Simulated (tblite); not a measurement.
Parent: `[CH3:1][SiH2:2][SiH2:3]/[C:4]([SiH3:5])=[CH:6]\[F:7]` with C1–Si2–Si3–C4 -3°, Si2–Si3–C4–Si5 103°, C3H11FSi3.

The geometries are computed with GFN2-xTB (gas phase). One conformer each, not checked by frequencies here.

```tsv
coordinate of the parent	value
C1–Si2	1.902 Å
Si2–Si3	2.317 Å
Si3–C4	1.902 Å
C4–Si5	1.882 Å
C4=C6	1.321 Å
C6–F7	1.357 Å
C1–Si2–Si3	109.9°
Si2–Si3–C4	109.4°
Si3–C4–Si5	122.3°
Si3–C4–C6	118.5°
Si5–C4–C6	119.1°
C4–C6–F7	122.0°
```

**Question.** How does the shared frame change in `[CH3:1][SiH2:2][SiH2:3]/[C:4](=[CH:5]/[F:6])[SiH2:7][CH3:8]` with C1–Si2–Si3–C4 23°, Si2–Si3–C4–C5 -103°, Si3–C4–Si7–C8 76°, C4H13FSi3? Atoms pair as C1 = C1, Si2 = Si2, Si3 = Si3, C4 = C4, Si5 = Si7, C6 = C5, F7 = F6 (parent first).

**Answer.** 
```
    parent    relative  value in the relative  change
    C1–Si2      C1–Si2                1.902 Å   0.000
   Si2–Si3     Si2–Si3                2.317 Å   0.000
    Si3–C4      Si3–C4                1.891 Å  -0.011
    C4–Si5      C4–Si7                1.896 Å  +0.014
     C4=C6       C4=C5                1.321 Å   0.000
     C6–F7       C5–F6                1.354 Å  -0.003
C1–Si2–Si3  C1–Si2–Si3                 110.0°    +0.1
Si2–Si3–C4  Si2–Si3–C4                 109.3°    -0.1
Si3–C4–Si5  Si3–C4–Si7                 120.6°    -1.7
 Si3–C4–C6   Si3–C4–C5                 118.6°    +0.1
 Si5–C4–C6   Si7–C4–C5                 120.8°    +1.7
  C4–C6–F7    C4–C5–F6                 123.2°    +1.2
```

Of the parent's bonds, C4–Si5 changes most (+0.014 Å). Bonds of the relative outside the shared frame: Si7–C8 1.897 Å. Point group C1 → C1.

**Question.** How does the shared frame change in `[CH3:1][O:2][SiH2:3]/[C:4](=[CH:5]\[F:6])[SiH2:7][SiH2:8][CH3:9]` with C1–O2–Si3–C4 -61°, O2–Si3–C4–C5 75°, Si3–C4–Si7–Si8 63°, C4–Si7–Si8–C9 17°, C4H13FOSi3? Atoms pair as C1 = C9, Si2 = Si8, Si3 = Si7, C4 = C4, Si5 = Si3, C6 = C5, F7 = F6 (parent first).

**Answer.** 
```json
{"parent": "C1–Si2", "relative": "C9–Si8", "value in the relative": "1.901 Å", "change": "-0.001"}
{"parent": "Si2–Si3", "relative": "Si8–Si7", "value in the relative": "2.318 Å", "change": "+0.001"}
{"parent": "Si3–C4", "relative": "Si7–C4", "value in the relative": "1.889 Å", "change": "-0.013"}
{"parent": "C4–Si5", "relative": "C4–Si3", "value in the relative": "1.899 Å", "change": "+0.017"}
{"parent": "C4=C6", "relative": "C4=C5", "value in the relative": "1.320 Å", "change": "-0.001"}
{"parent": "C6–F7", "relative": "C5–F6", "value in the relative": "1.359 Å", "change": "+0.002"}
{"parent": "C1–Si2–Si3", "relative": "C9–Si8–Si7", "value in the relative": "111.6°", "change": "+1.7"}
{"parent": "Si2–Si3–C4", "relative": "Si8–Si7–C4", "value in the relative": "111.0°", "change": "+1.6"}
{"parent": "Si3–C4–Si5", "relative": "Si7–C4–Si3", "value in the relative": "120.8°", "change": "-1.5"}
{"parent": "Si3–C4–C6", "relative": "Si7–C4–C5", "value in the relative": "119.2°", "change": "+0.7"}
{"parent": "Si5–C4–C6", "relative": "Si3–C4–C5", "value in the relative": "119.9°", "change": "+0.8"}
{"parent": "C4–C6–F7", "relative": "C4–C5–F6", "value in the relative": "122.6°", "change": "+0.6"}
```

Of the parent's bonds, C4–Si5 changes most (+0.017 Å). Bonds of the relative outside the shared frame: C1–O2 1.397, O2–Si3 1.625 Å. Point group C1 → C1.

**Question.** How does the shared frame change in `[CH3:1][NH:2][SiH2:3]/[C:4](=[CH:5]\[F:6])[SiH2:7][SiH2:8][CH3:9]` with C1–N2–Si3–C4 -61°, N2–Si3–C4–C5 91°, Si3–C4–Si7–Si8 64°, C4–Si7–Si8–C9 55°, C4H14FNSi3? Atoms pair as C1 = C9, Si2 = Si8, Si3 = Si7, C4 = C4, Si5 = Si3, C6 = C5, F7 = F6 (parent first).

**Answer.** 
| parent | relative | value in the relative | change |
| --- | --- | --- | --- |
| C1–Si2 | C9–Si8 | 1.903 Å | +0.001 |
| Si2–Si3 | Si8–Si7 | 2.317 Å | 0.000 |
| Si3–C4 | Si7–C4 | 1.886 Å | -0.016 |
| C4–Si5 | C4–Si3 | 1.893 Å | +0.011 |
| C4=C6 | C4=C5 | 1.319 Å | -0.002 |
| C6–F7 | C5–F6 | 1.358 Å | +0.001 |
| C1–Si2–Si3 | C9–Si8–Si7 | 111.0° | +1.1 |
| Si2–Si3–C4 | Si8–Si7–C4 | 110.3° | +0.9 |
| Si3–C4–Si5 | Si7–C4–Si3 | 119.6° | -2.7 |
| Si3–C4–C6 | Si7–C4–C5 | 119.6° | +1.1 |
| Si5–C4–C6 | Si3–C4–C5 | 120.7° | +1.6 |
| C4–C6–F7 | C4–C5–F6 | 122.8° | +0.8 |

Of the parent's bonds, Si3–C4 changes most (-0.016 Å). Bonds of the relative outside the shared frame: C1–N2 1.445, N2–Si3 1.723 Å. Point group C1 → C1.

Cost: 4 timed runs behind this (GFN2-xTB geometry optimisation; inputs of 18 to 23 atoms) needed 1.2 to 2.5 s of wall time each, on one thread of Arm Neoverse V1 or Intel Xeon 6975P-C. The hosts were shared with other jobs.
